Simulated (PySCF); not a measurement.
A mixed set of molecules. Computed with TDDFT wB97X-D/def2-SVPD, vertical, gas phase, core orbitals frozen in the response in PySCF. Geometries: GFN2-xTB; one conformer of each isolated species. Triplets are in the Tamm–Dancoff approximation. 'Strongest' means the level of largest summed f among the lowest 8 singlets; it needn't be the same kind of state in each.

Question: Rank by computed energy of the strongest computed level, lowest first.
A. `O=C[C@@H](F)C(F)=C(F)F`
B. `P1(P)C(C)=CCC1`
C. `C=CC1=NN=C(C)C=N1`
D. `C=C(C(=O)F)C(F)(F)F`
E. `CC[Si@H](S)S[SiH2]N`
F. `COC1CPC1`

Answer: B (5.14 eV), C (5.52 eV), D (6.77 eV), E (7.09 eV), F (7.26 eV), A (7.42 eV).

| SMILES | strongest (eV) | LUMO (eV) | S1 (eV) | gap (eV) | f (S1) | f (strongest) | S1 mainly |
| --- | --- | --- | --- | --- | --- | --- | --- |
| CC1=CCCP1P | 5.14 | 1.49 | 5.14 | 9.41 | 0.109 | 0.11 | H→L (93%) |
| C=Cc1ncc(C)nn1 | 5.52 | -0.25 | 3.14 | 8.37 | 0.004 | 0.53 | H→L (82%) |
| C=C(C(=O)F)C(F)(F)F | 6.77 | -0.97 | 5.29 | 10.67 | 0.000 | 0.39 | H-1→L (92%) |
| CC[Si@H](S)S[SiH2]N | 7.09 | 1.58 | 6.17 | 10.59 | 0.006 | 0.03 | H→L+1 (44%) |
| COC1CPC1 | 7.26 | 1.99 | 6.18 | 10.74 | 0.058 | 0.10 | H→L (82%) |
| O=C[C@@H](F)C(F)=C(F)F | 7.42 | 0.10 | 4.29 | 10.07 | 0.000 | 0.22 | H-1→L (89%) |

H and L stand for HOMO and LUMO.

Cost: 6 timed runs behind this (TDDFT wB97X-D/def2-SVPD; inputs of 11 to 18 atoms) needed 28 s to 1.7 min of wall time each (median 77 s), on one thread of various Arm Neoverse processors (where recorded). Some hosts were shared, so the times are rough.
